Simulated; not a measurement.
In21+, configuration [Ar] 3d10.

Calculated with a radial shooting solver on a logarithmic mesh with Libxc functionals: non-relativistic Kohn-Sham, exchange-only r2SCAN, spin-polarised, spherical densities, point nucleus; meta-GGA in the generalised Kohn-Sham scheme; relativity is left out, which matters for an element this heavy.

Energy parts (eV):
total: -151082.777
kinetic: 151082.778
electron-nucleus: -341165.210
Hartree: 42667.091
exchange: -3667.436

Orbitals (lengths in bohr, moments of r in powers of bohr; r(max) is where P^2 peaks):
orbital  occ.  eigenvalue (eV)      <r^4>   r(max)
1s          2        -27466.14  4.216e-06  0.02056
2s          2        -4549.484  0.0007574   0.1138
2p          6        -4287.840  0.0004975  0.08920
3s          2        -1322.751    0.03096   0.3248
3p          6        -1214.743    0.02980   0.3112
3d         10        -1017.662    0.02419   0.2552
4s          0        -587.1092     0.5358   0.7244
4p          0        -546.3960     0.5845   0.7339

The highest occupied level is 3d at -1017.7 eV. The electron density at the nucleus is 8.248e+04 e/bohr^3. For comparison, the ionisation energy in NIST's Atomic Spectra Database is 1043 eV (theoretical). In exact Kohn-Sham theory the highest level is minus the ionisation energy, but local and semilocal functionals leave it too shallow, through self-interaction and a potential that decays too fast; potentials with the right tail come closer. The density falls to 0.001 e/bohr^3 at r = 1.09 bohr. Virial ratio -V/T = 2.00000. Summed over all electrons, <r^2> = 2.423 bohr^2, which gives a Langevin (diamagnetic) susceptibility term of -1.92 x 10^-6 cm^3/mol.

Cost: the run behind this needed 0.09 s (wall time) on one thread (processor not recorded).
